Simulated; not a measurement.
`BOC(C)=O` + `[SiH3][TeH]` → `CC(=O)[Te][SiH3]` + `BO`  (substitution at a C–O bond)

Gas-phase electronic energies from the program, PBE0-D4/def2-TZVP geometries. CBS: MP2 limit from def2 TZ/QZ plus the TZ coupled-cluster correction, frozen cores. This one scheme is used for every species. Elements past krypton have def2 core potentials. For Te outer-core shells are correlated without core-valence functions, which leaves a few kJ/mol of doubt a bond. Each species was taken in one conformer, which may not be the lowest.

`BOC(C)=O`:

Cartesian coordinates in Å:
```
B 0.731 1.752 -0.676
O 0.690 0.421 -0.381
C -0.184 -0.103 0.545
C -0.493 -1.530 0.238
O -0.584 0.524 1.474
H 1.613 2.090 -1.406
H -0.100 2.492 -0.245
H -0.930 -1.608 -0.760
H -1.176 -1.931 0.983
H 0.434 -2.106 0.226
```

`[SiH3][TeH]`:

```xyz
6

Si    0.468    0.074    0.444
Te   -0.589   -0.793   -1.642
H    -0.283   -0.352    1.650
H     1.827   -0.522    0.460
H     0.567    1.555    0.425
H    -1.990    0.039   -1.337
```

`CC(=O)[Te][SiH3]`:

Cartesian coordinates in Å:
```
C 1.075 0.813 -0.701
C 1.671 -0.405 -0.067
O 2.822 -0.701 -0.101
Te 0.304 -1.736 1.007
Si -1.829 -0.498 0.650
H 0.311 0.516 -1.424
H 1.860 1.385 -1.199
H 0.590 1.426 0.062
H -2.880 -1.291 1.333
H -2.154 -0.376 -0.795
H -1.772 0.867 1.236
```

`BO`:

Cartesian coordinates in Å:
```
B 0.133 0.230 -0.327
O -0.177 -0.897 0.344
H 0.536 0.099 -1.445
H 0.004 1.306 0.192
H -0.495 -0.738 1.236
```

```csv
level,ΔE (kcal/mol)
MP2/def2-TZVPP,-1.2
CCSD(T)/def2-TZVPP,1.2
```

Q: What does CCSD(T)/CBS give? (Estimate.)

A: The calculation gave: -0.5 kcal/mol. The listed levels differ from it by -0.7, 1.7 kcal/mol.

Largest T1 diagnostic among the species: 0.015.

From PBE to PBE0 (25 % exact exchange), in def2-TZVPP and without D4, ΔE moves by +3.4 kcal/mol. The D4 term adds −2.2 kcal/mol with B3LYP and −1.2 kcal/mol with PBE0; it sums over pairs of atoms, weighted by their polarisabilities, and B3LYP, whose exchange is more repulsive, gets the larger term.

B3LYP here is the variant with VWN-RPA as its local correlation; programs differ in this.

CCSD(T)/CBS has its own doubt, a few kJ/mol and more with outer-core shells, so smaller differences from it don't rank the levels.

Wall times of runs on species here (5 to 11 atoms): PBE0-D4/def2-TZVPP single point (4 runs), 0.65 to 3.6 s each; PBE0-D4/def2-TZVP relaxation (4 runs), 3.9 to 54 s each; PBE0-D4/def2-TZVP vibrational analysis (3 runs), 13 to 94 s each; CCSD(T)/def2-TZVPP single point (4 runs), 2.5 s to 5.8 min each. They ran on 2 to 4 threads of Arm Neoverse V1 or Arm Neoverse V2 (where recorded). Some hosts were shared with other jobs. The program was a development build.
